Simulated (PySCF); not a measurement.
B(H)(F)2(OH2) (BF₂H₃O), SMILES FBF.O (of its parts, which are bonded in the computed structure), neutral, multiplicity 1. Heavy atoms are numbered as in [BH:1]([F:3])[F:4].[OH2:5]. Hydrogens are named by the atom that carries them.

The structure is a stationary point at PBE-D3(BJ)/def2-SVP.

These are KT2/pcSseg-2 in PySCF values and carry that method's errors.

GIAO shieldings, no solvent; atoms alike by connectivity are averaged. δ = σ(ref) − σ: ¹¹B against BF3 (σ = 89.2 ppm); ¹H against TMS (σ = 31.47 ppm); ¹⁹F against CFCl3 (σ = 125.1 ppm); ¹⁷O against H2O (σ = 324.0 ppm), references at their B3LYP-D3(BJ)/def2-TZVP geometries, non-relativistic.

```json
[
 {"atoms": "B1 (BH)", "nucleus": "¹¹B", "count": "1", "δ (ppm)": "…"},
 {"atoms": "H on B1", "nucleus": "¹H", "count": "1", "δ (ppm)": "4.51"},
 {"atoms": "H on O5", "nucleus": "¹H", "count": "2", "δ (ppm)": "…"},
 {"atoms": "F3", "nucleus": "¹⁹F", "count": "2", "δ (ppm)": "-160.0"},
 {"atoms": "O5 (OH2)", "nucleus": "¹⁷O", "count": "1", "δ (ppm)": "93.6"}
]
```

What belongs in the gaps? (An estimate is asked for; the answer gives what the named calculation found.)


- B1 (BH), δ (ppm): -1.7
- H on O5, δ (ppm): 3.44
